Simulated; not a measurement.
Species: Pr+. Configuration: [Xe] 4f3 6s1.

All-electron calculation, scalar-relativistic Kohn-Sham, PW91, spin-polarised, spherical densities, finite nucleus; open shells are filled with parallel spins first (spin-orbit coupling, left out, can overturn this in heavy ions); Fermi nuclear charge, rms radius 4.8919 fm. Program: a radial shooting solver on a logarithmic mesh with Libxc functionals.

Energy parts (hartree):
| part | energy |
|---|---|
| total | -9237.8685 |
| kinetic | 9810.3035 |
| electron-nucleus | -22398.3873 |
| Hartree | 3567.0744 |
| exchange-correlation | -216.8591 |

Orbitals (lengths in bohr, moments of r in powers of bohr):
orbital  occ.  eigenvalue (hartree)      <r^4>
1s up       1             -1536.934  1.645e-06
1s down     1             -1536.934  1.645e-06
2s up       1             -247.4325  0.0002698
2s down     1             -247.4321  0.0002698
2p up       3             -221.4447  0.0001980
2p down     3             -221.4444  0.0001980
3s up       1             -53.54813    0.01087
3s down     1             -53.52149    0.01085
3p up       3             -45.31526    0.01136
3p down     3             -45.28878    0.01134
3d up       5             -33.74630   0.009359
3d down     5             -33.72568   0.009333
4s up       1             -10.83719     0.2786
4s down     1             -10.76148     0.2781
4p up       3              -8.14808     0.3667
4p down     3              -8.07144     0.3662
4d up       5              -4.30153     0.6176
4d down     5              -4.22377     0.6188
4f up       3              -0.28537      12.28
4f down     0              -0.21664      15.53
5s up       1              -1.67127      9.578
5s down     1              -1.61719      9.822
5p up       3              -1.02200      19.14
5p down     3              -0.97690      19.69
5d up       0              -0.28501      179.1
5d down     0              -0.25027      164.9
6s up       1              -0.31212      489.6
6p up       0              -0.20252       1249

The highest occupied level is 4f up at -7.765 eV. The density falls to 0.001 e/bohr^3 at r = 4.62 bohr. Summed over all electrons, <r^2> = 61.58 bohr^2, which gives a Langevin (diamagnetic) susceptibility term of -48.8 x 10^-6 cm^3/mol.

Time and hardware: the run behind this needed 0.38 s on one thread (processor not recorded).
